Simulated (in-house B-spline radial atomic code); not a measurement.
RPA and G0W0 for neutral oganesson, [Rn] 5f14 6d10 7s2 7p6, as one setting changes: the radius of a hard wall (bohr). Start: PBE. A dash marks a level of low quasi-particle weight. Computed with a B-spline radial code for spherical atoms: all electrons, scalar-relativistic (spin-free one-electron X2C), finite nucleus, each spin shell either full or empty, empty states to l = 9 with an (l + 1/2)⁻⁴ tail; G0W0 by contour deformation at full frequency.

Without the two-electron picture change, the correlation of inner shells comes somewhat too large for so heavy an element.

Spin-orbit coupling, left out, splits p levels strongly here.

```
radius of a hard wall (bohr)  mean-field level (eV)  G0W0 level (eV)  RPA correlation (Eh)
                         2.5                  52.21         7p 45.21               -11.951
                           3                 20.558        7p 14.081               -11.818
                         3.5                      ?                ?                     ?
                           4                  0.715        7p -4.670               -11.735
                           5                 -4.562        7p -9.302               -11.711
                           6                      ?                ?                     ?
                           8                 -7.105       7p -11.046               -11.695
                          12                 -7.201       7p -10.994               -11.691
```

Question: What belongs in the row for 3.5?

Answer: mean-field level (eV): 7.151; G0W0 level (eV): 7p 1.291; RPA correlation (Eh): -11.762.

Question: What belongs in the row for 6?

Answer: mean-field level (eV): -6.297; G0W0 level (eV): 7p -10.638; RPA correlation (Eh): -11.702.

Timing: 7 timed runs behind this took 5.7 to 8.3 s of wall time each (median 6.9 s), on one thread of Intel Xeon Platinum 8488C (Sapphire Rapids). The hosts were shared with other jobs, which can slow a run.
